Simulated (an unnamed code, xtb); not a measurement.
One start relaxed at several levels (xtb for GFN2-xTB, else the unnamed code in def2-TZVP; the unnamed code runs restricted): neopentasilane (intended: SMILES [SiH3][Si]([SiH3])([SiH3])[SiH3]), reference geometry (rough xTB geometry).

```xyz
17

Si     0.1967    -1.8348    -1.4418
Si     0.0016    -0.0008     0.0037
Si    -2.2488     0.3254     0.5703
Si     1.2318    -0.3982     1.9540
Si     0.8231     1.9067    -1.0823
H     -0.2992    -3.0770    -0.8452
H      1.5832    -2.0919    -1.8363
H     -0.5596    -1.6511    -2.6825
H     -2.4368     1.4714     1.4631
H     -2.8228    -0.8328     1.2577
H     -3.0945     0.5718    -0.5995
H      0.7522    -1.5737     2.6847
H      2.6528    -0.6303     1.6903
H      1.1653     0.7251     2.8919
H      2.2303     1.7736    -1.4658
H      0.0872     2.2075    -2.3121
H      0.7376     3.1091    -0.2500
```
Charge 0, spin multiplicity 1.

Bonds are judged by distance (1.2 times the sum of covalent radii, 1.32 for bridging hydrogen, 1.5 where pieces are held stiffly; atoms across a flat four-ring of two O, N, S or halogen bridges, and doubly bridged s-block atoms, are not joined).

```
level     first stationary point  lowering from it (kcal/mol)  final structure  point group  Si–Si bonds (Å)  Si–H bonds (Å)  lowest mode (cm⁻¹)  rough cost (core-s, shared machine)
--------  ----------------------  ---------------------------  ---------------  -----------  ---------------  --------------  ------------------  -----------------------------------
GFN2-xTB                 minimum                          0.0       same bonds           Td            2.344           1.465                  41                                    -
PBE                      minimum                          0.0       same bonds           Td            2.351           1.497                  68                                  700
PBE0                     minimum                          0.0       same bonds           Td            2.341           1.488                  67                                 2000
```
